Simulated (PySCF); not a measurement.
Compound: C7H3N3Se.
SMILES with atom numbers: `[N:1]#[C:2][c:3]1[cH:4][cH:5][cH:6][c:7]2[n:8][n:9][se:10][c:11]12` (hydrogens: H12 on C4; H13 on C5; H14 on C6)

Geometry (PBE0-D3(BJ)/def2-SVP, Å), atoms numbered from 1 in this order:
```
atom  x, y, z in Å
N1     2.8473   -2.3658    0.1393
C2     1.9973   -1.5799    0.0736
C3     0.9368   -0.6241   -0.0051
C4     1.2161    0.7342   -0.1810
C5     0.1877    1.6817   -0.2587
C6    -1.1385    1.2904   -0.1623
C7    -1.4337   -0.0663    0.0135
N8    -2.7165   -0.5663    0.1213
N9    -2.8633   -1.7806    0.2742
Se10  -1.1541   -2.7065    0.3245
C11   -0.4076   -1.0365    0.0941
H12    2.2583    1.0497   -0.2576
H13    0.4390    2.7348   -0.3960
H14   -1.9599    2.0064   -0.2191
```

Method: PySCF 2.14.0, PBE0-D3(BJ)/def2-SVP geometry optimisation, gas phase.

Take the most abundant isotopes and a rigid rotor. 

What are A, B and C (cm⁻¹)?

Ia = 434.61, Ib = 558.34, Ic = 992.95 u·Å²; 505379 MHz·u·Å²/I gives 1163, 905.1 and 509.0 MHz, that is A = 0.03879, B = 0.03019, C = 0.01698 cm⁻¹.

Classify the top.

An asymmetric top: κ = (2 × 905.1 − 1163 − 509.0)/(1163 − 509.0) = 0.21.

What does the inertial defect say?

Planar: Δ = Ic − Ia − Ib = 0.00 u·Å². For a rigid frame Δ = −2 Σ m c², so it vanishes when all atoms lie in the ab plane; here none is more than 0.01 Å from it.

Predict some low-J microwave lines.

The dipole components are |μa| = 2.27 D, |μb| = 2.83 D, |μc| = 0.00 D; the mirror of this Cs structure is the ab plane, so μc vanishes by symmetry and there are no c-type lines. The squared components, which scale the intensities, stand as 0.64 : 1.00 (a : b). Some lines, for components of 0.1 D or more:

```
type  branch         J(Ka,Kc)   MHz  lower level (cm⁻¹)
   a       Q  1(1,0) ← 1(1,1)   396               0.056
   b       Q  1(1,0) ← 1(0,1)   654               0.047
   b       Q  2(2,0) ← 2(1,1)  1002               0.177
   a       Q  2(1,1) ← 2(1,2)  1189               0.137
   b       Q  2(1,1) ← 2(0,2)  1279               0.134
   a       R  1(0,1) ← 0(0,0)  1414               0.000
   b       R  1(1,1) ← 0(0,0)  1672               0.000
   b       Q  2(2,1) ← 2(1,2)  1962               0.137
   b       R  2(0,2) ← 1(1,1)  2341               0.056
   a       R  2(1,2) ← 1(1,1)  2432               0.056
   a       R  2(0,2) ← 1(0,1)  2599               0.047
   b       R  2(1,2) ← 1(0,1)  2690               0.047
   a       R  2(1,1) ← 1(1,0)  3224               0.069
   b       R  2(2,1) ← 1(1,0)  3997               0.069
   b       R  2(2,0) ← 1(1,1)  4623               0.056
```

Estimate the classical rotational partition function at 100 K, 200 K and 298.15 K.

Point group Cs, symmetry number σ = 1; q = (√π/σ)·√((kT/h)³/(ABC)), k/h = 20836.6 MHz/K: 230000 at 100 K, 651000 at 200 K, 1190000 at 298.15 K.

Stationary, but not proved a minimum. Zero-point vibration and centrifugal distortion are left out. Quadrupole hyperfine structure (14N) is left out.

The run took 1.8 min on Intel Xeon Platinum 8488C, one thread (shared host), and the process peaked at 0.96 GiB of memory. These figures are those of the optimisation.
